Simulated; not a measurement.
Reactions of BH₃OSeSi (`[SeH][SiH]1BO1`).

Isolated molecules relaxed with PBE0-D4/def2-TZVP; ΔE leaves out vibrations. CCSD(T)/CBS is the MP2 limit (def2-TZVPP, def2-QZVPP) plus CCSD(T) − MP2 in def2-TZVPP, frozen cores. This one scheme is used for every species. Functionals use def2-TZVPP. For Ga, Ge, Se outer-core shells are correlated without core-valence functions, which leaves a few kJ/mol of doubt a bond. Scalar relativity is left out up to krypton. Each species was taken in one conformer, which may not be the lowest.

```
                                                                          reaction  CCSD(T)/CBS(def2) (kJ/mol)
`[SeH][SiH]1BO1` + `[CH3][GeH]([SH])[Cl]` → `S[SiH]1BO1` + `[CH3][GeH]([Cl])[SeH]`                          -7
                   `[SeH][SiH]1BO1` + `N[SiH2]CO` → `N[SiH]1BO1` + `OC[SiH2][SeH]`                          -9
                      `[SeH][SiH]1BO1` + `C1=NCC1` → `[SeH]C1CC=N1` + `B1O[SiH2]1`                           ?
                            `[SeH][SiH]1BO1` + `NBO` → `NB(O)[SeH]` + `B1O[SiH2]1`                           ?
             `[SeH][SiH]1BO1` + `[AlH2][GeH3]` → `[GeH3][SiH]1BO1` + `[AlH2][SeH]`                         -52
                `[SeH][SiH]1BO1` + `[OH][GaH][F]` → `[F][GaH][SeH]` + `O[SiH]1BO1`                         -76
     `[SeH][SiH]1BO1` + `CO[SiH](C)[SiH3]` → `CO[SiH](C)[SeH]` + `[SiH3][SiH]1BO1`                           ?
                             `[SeH][SiH]1BO1` + `C#CF` → `C#C[SeH]` + `F[SiH]1BO1`                        -167
                     `[SeH][SiH]1BO1` + `FB[SiH3]` → `FB[SeH]` + `[SiH3][SiH]1BO1`                         -35
                            `[SeH][SiH]1BO1` + `FCS` → `B1O[SiH2]1` + `FC(S)[SeH]`                         124
```

**Question.** Fill in the missing values. (Best estimate.)

**Answer.** The calculation gave: `[SeH][SiH]1BO1` + `C1=NCC1` → `[SeH]C1CC=N1` + `B1O[SiH2]1`: +108.4 kJ/mol; `[SeH][SiH]1BO1` + `NBO` → `NB(O)[SeH]` + `B1O[SiH2]1`: +31.6 kJ/mol; `[SeH][SiH]1BO1` + `CO[SiH](C)[SiH3]` → `CO[SiH](C)[SeH]` + `[SiH3][SiH]1BO1`: -17.9 kJ/mol.

Largest T1 diagnostic: 0.017, for `B1O[SiH2]1`.

Wall times of runs on species here (4 to 15 atoms): PBE0-D4/def2-TZVPP single point (28 runs), 0.95 to 7 s each on 2 to 4 threads, plus one NVIDIA H100 GPU for 2 of the runs; MP2/def2-QZVPP single point (25 runs), 3.7 to 51 s each on 2 to 4 threads, plus one NVIDIA H100 GPU for 3 of the runs; PBE0-D4/def2-TZVP relaxation (28 runs), 3.8 s to 1.8 min each on 2 to 4 threads, plus one NVIDIA H100 GPU for 3 of the runs; PBE0-D4/def2-TZVP vibrational analysis (26 runs), 20 s to 4.3 min each on 2 to 4 threads, plus one NVIDIA H100 GPU for one of the runs. They ran on various AMD EPYC, Arm Neoverse and Intel Xeon processors (where recorded). Some hosts and some GPUs were shared, and the program was a development build.
